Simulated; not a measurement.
Reactions of C$_{2}$H$_{6}$BI, SMILES `BCCI`.

Gas-phase electronic energies from the program, PBE0-D4/def2-TZVP geometries. CCSD(T)/CBS adds triple-zeta CCSD(T) − MP2 to the extrapolated MP2 energy (def2 sets, frozen cores). This one scheme is used for every species. Functionals use def2-TZVPP. Elements past krypton have def2 core potentials. For Ge, I, Se, Sn outer-core shells are correlated without core-valence functions, which leaves a few kJ/mol of doubt a bond. Scalar relativity is left out up to krypton. One conformer a species, not always the lowest. Close contacts that the SMILES don't draw, and that count in the energies: Cl···B 2.10 Å in `[BH2][SnH2][CH2]Cl`.

| reaction | CCSD(T)/CBS(def2) (kJ/mol) |
| --- | --- |
| `BCCI` + `Cl[CH2][SnH3]` → `[BH2][SnH2][CH2]Cl` + `CCI` | -5 |
| `BCCI` + `N[SiH]1CN1` → `BN[SiH]1CN1` + `CCI` | ? |
| `BCCI` + `[SiH3]CS` → `BCSC[SiH3]` + `CI` | 5 |
| `BCCI` + `CC(N)=O` → `BNC(C)=O` + `CCI` | -119 |
| `BCCI` + `N=C(O)[SiH3]` → `B/N=C(/O)[SiH3]` + `CCI` | -108 |
| `BCCI` + `Cl[SiH2][SeH]` → `B[Se][SiH2]Cl` + `CCI` | -94 |
| `BCCI` + ethylene → `C=CCI` + `BC` | -16 |
| `BCCI` + `[F][GeH2][SH]` → `BC[S][GeH2][F]` + `CI` | 12 |
| `BCCI` + H₂ → `CCI` + BH₃ | ? |
| `BCCI` + CH₄ → `CCCI` + BH₃ | ? |

Question: Fill in the missing values. (An estimate is asked.)

Answer: Computed: `BCCI` + `N[SiH]1CN1` → `BN[SiH]1CN1` + `CCI`: -137.8 kJ/mol; `BCCI` + H₂ → `CCI` + BH₃: -13.6 kJ/mol; `BCCI` + CH₄ → `CCCI` + BH₃: +51.7 kJ/mol.

Largest T1 diagnostic: 0.015, for `B/N=C(/O)[SiH3]`.

Wall-clock times of runs on species here (2 to 14 atoms): PBE0-D4/def2-TZVPP single point (24 runs), 0.05 to 4 s each; PBE0-D4/def2-TZVP vibrational analysis (16 runs), 0.15 s to 2.2 min each. They ran on 2 to 4 threads of various AMD EPYC, Arm Neoverse and Intel Xeon processors (where recorded). Some hosts were shared, and the program was a development build.
